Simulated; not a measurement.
Values are calculated unless marked as measured or tabulated.
Species: Sc V. Configuration: [Ne] 3s2 3p4 4s1 (not the ground configuration). Level of theory: non-relativistic Kohn-Sham, MS2 meta-GGA, spin-polarised, spherical densities, point nucleus; open shells are filled with parallel spins first; meta-GGA in the generalised Kohn-Sham scheme (a radial shooting solver on a logarithmic mesh with Libxc functionals).

Normalised radial functions P(r) = r R(r), r in bohr:

```
   r/bohr * 2p up, o 3s up, + 3p up (the largest magnitude, 1.71, reaches the edge; | marks zero, & curves that meet)
 0.005839                             & o
 0.008573                             & o
  0.01259                             +* o
  0.01863                             +*  o
  0.02735                             |+ * o
  0.04015                             | +  &
  0.05895                             |  +o    *
  0.08654                             |o   +        *
   0.1271                          o  |       +            *
   0.1865                     o       |        +                 *
   0.2739                    o        |     +                    *
   0.4021                           o+|                   *
   0.5903                  +          |         *o
   0.8667            +                |  *              o
    1.283               +             *            o
    1.883                       +     *    o
    2.765                            +*o
    4.059                             &
    5.959                             &
```

2p up: eigenvalue -458.75 eV, 0 radial nodes, <r> = 0.308 bohr, 90 % of the charge inside 0.505 bohr. 3s up: eigenvalue -116.94 eV, 2 radial nodes at r = 0.0971, 0.424 bohr, <r> = 1.01 bohr, 90 % of the charge inside 1.49 bohr. 3p up: eigenvalue -93.534 eV, 1 radial node at r = 0.392 bohr, <r> = 1.06 bohr, 90 % of the charge inside 1.59 bohr.

Run time: the calculation behind this took 0.19 s on one thread (processor not recorded).
